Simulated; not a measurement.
Reaction (formal exchange of groups at the Sn–Cl bond): `[OH][SnH]([Cl])[Cl]` + `COC(=N)O` → `[OH][SnH]([OH])[Cl]` + `COC(=N)Cl`

Calculated with an electronic-structure code (gas phase, PBE0-D4/def2-TZVP geometries, no zero-point term in ΔE). CBS: MP2 limit from def2 TZ/QZ plus the TZ coupled-cluster correction, frozen cores. DFT in def2-TZVPP. def2 core potentials past Kr. For Sn outer-core shells are correlated without core-valence functions, which leaves a few kJ/mol of doubt a bond. Each species was taken in one conformer, which may not be the lowest.

CCSD(T)/CBS gives +103.3 kJ/mol.

Problem. Another level gave +111.2 kJ/mol. Which?
A. BHLYP-D4/def2-TZVPP
B. HF/def2-TZVPP
C. ωB97M-V/def2-TZVPP
D. BLYP/def2-TZVPP

Solution. C. ωB97M-V 111.2, BHLYP-D4 121.6, BLYP 98.2, HF/def2-TZVPP 136.4 kJ/mol.

Largest T1 diagnostic among the species: 0.013.

At CCSD(T), def2-SVP lies +22.5 kJ/mol from the extrapolated value and def2-TZVPP +0.8 kJ/mol. From BLYP to BHLYP (50 % exact exchange), in def2-TZVPP and without D4, ΔE moves by +22.9 kJ/mol. In def2-TZVPP, CCSD(T) changes the Hartree–Fock value by −32.4 kJ/mol (the triples alone add −5.1 kJ/mol) and MP2 changes it by −35.6 kJ/mol.

CCSD(T)/CBS has its own doubt, a few kJ/mol and more with outer-core shells, so smaller differences from it don't rank the levels.

Wall times of runs on species here (6 to 10 atoms): PBE0-D4/def2-TZVPP single point (4 runs), 1.5 to 6.5 s each; PBE0-D4/def2-TZVP vibrational analysis (3 runs), 70 s to 3.1 min each. They ran on 2 to 4 threads of Arm Neoverse V1 or Arm Neoverse V2 (where recorded). Some hosts were shared with other jobs. The program was a development build.
